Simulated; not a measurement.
`O[SiH2]N[SiH](O)F` + `N[C](O)(F)[GeH3]` → `NC(O)(F)[SiH2]O` + `O[SiH](F)[NH][GeH3]`  (redistribution)

Calculated with an electronic-structure code (gas phase, PBE0-D4/def2-TZVP geometries, no zero-point term in ΔE). CCSD(T)/CBS is the MP2 limit (def2-TZVPP, def2-QZVPP) plus CCSD(T) − MP2 in def2-TZVPP, frozen cores. Functionals use def2-TZVPP. B3LYP here is the variant with VWN-RPA as its local correlation; programs differ in this. For Ge outer-core shells are correlated without core-valence functions, which leaves a few kJ/mol of doubt a bond. Scalar relativity is left out up to krypton. Each species was taken in one conformer, which may not be the lowest.

`O[SiH2]N[SiH](O)F`:

```xyz
12

O     1.762   -0.917   -1.623
Si    0.218   -1.237   -1.165
N    -0.533    0.075   -0.329
Si   -0.143    0.738    1.186
O    -1.540    1.210    1.886
F     0.787    2.035    1.074
H     1.923   -0.123   -2.135
H    -0.663   -1.510   -2.331
H     0.358   -2.420   -0.290
H    -1.306    0.512   -0.812
H     0.631   -0.244    1.968
H    -1.493    1.880    2.570
```

`N[C](O)(F)[GeH3]`:

Cartesian coordinates in Å:
```
N 0.108 -0.667 1.313
C -0.074 -0.495 -0.090
O 0.974 -0.909 -0.895
F -1.186 -1.264 -0.406
Ge -0.454 1.415 -0.542
H 0.062 -1.647 1.573
H 0.984 -0.267 1.618
H 1.208 -1.816 -0.654
H 0.652 2.277 0.088
H -0.460 1.591 -2.065
H -1.815 1.782 0.059
```

`NC(O)(F)[SiH2]O`:

Cartesian coordinates in Å:
```
N -1.639 0.635 -0.626
C -0.316 0.630 -0.124
O 0.583 1.155 -1.047
F -0.309 1.480 0.989
Si 0.228 -1.099 0.489
O 1.873 -1.035 0.645
H -1.702 0.055 -1.453
H -1.908 1.582 -0.877
H 1.481 0.984 -0.735
H -0.089 -2.099 -0.559
H -0.428 -1.428 1.778
H 2.226 -0.862 1.519
```

`O[SiH](F)[NH][GeH3]`:

```xyz
11

O     0.746   -1.042   -1.601
Si    0.698    0.531   -1.174
F     0.113    1.456   -2.337
N    -0.317    0.734    0.172
Ge   -0.569   -0.450    1.565
H    -0.086   -1.494   -1.754
H     2.108    0.920   -1.000
H    -0.753    1.634    0.304
H    -1.356   -1.677    1.069
H    -1.373    0.299    2.636
H     0.789   -0.910    2.120
```

```
             level  ΔE (kJ/mol)  difference from CCSD(T)/CBS
            PBE-D4         44.5                         -4.0
         r2SCAN-D4         47.0                         -1.5
           PBE0-D4         46.1                         -2.4
          B3LYP-D4         46.7                         -1.8
           ωB97X-V         44.6                         -3.9
           ωB97M-V         47.1                         -1.4
            B2PLYP         47.7                         -0.8
               PBE         45.5                         -3.0
            r2SCAN         47.2                         -1.3
              PBE0         46.8                         -1.7
             B3LYP         48.2                         -0.3
     HF/def2-TZVPP         47.0                         -1.5
    MP2/def2-TZVPP         48.5                          0.0
SCS-MP2/def2-TZVPP         46.5                         -2.0
   CCSD/def2-TZVPP         47.4                         -1.1
CCSD(T)/def2-TZVPP         46.8                         -1.7
     HF/def2-QZVPP         47.4                         -1.1
    MP2/def2-QZVPP         49.6                          1.1
SCS-MP2/def2-QZVPP         47.5                         -1.0
      HF/CBS(def2)         47.5                         -1.0
     MP2/CBS(def2)         50.2                          1.7
    CCSD/CBS(def2)         49.1                          0.6
       CCSD(T)/CBS         48.5                            0
```

Largest T1 diagnostic among the species: 0.012.

CCSD(T)/CBS has its own doubt, a few kJ/mol and more with outer-core shells, so smaller differences from it don't rank the levels.

Wall-clock times of runs on species here (11 to 12 atoms): PBE-D4/def2-TZVPP single point (4 runs), 2.9 to 15 s each on 2 to 4 threads, plus one NVIDIA H100 GPU for one of the runs; r2SCAN-D4/def2-TZVPP single point (4 runs), 5.5 to 13 s each on 2 to 4 threads, plus one NVIDIA H100 GPU for one of the runs; B97M-V/def2-TZVPP single point, 13 s on 2 threads; wB97M-V/def2-TZVPP single point (4 runs), 14 to 23 s each on 2 to 4 threads, plus one NVIDIA H100 GPU for one of the runs; PBE0-D4/def2-TZVP relaxation (4 runs), 28 s to 1.8 min each on 2 to 4 threads, plus one NVIDIA H100 GPU for 2 of the runs; CCSD(T)/def2-TZVPP single point (4 runs), 7.5 s to 7.6 min each on 2 to 4 threads, plus one NVIDIA H100 GPU for 2 of the runs. They ran on various AMD EPYC, Arm Neoverse and Intel Xeon processors. The hosts and some GPUs were shared with other jobs. The program was a development build.
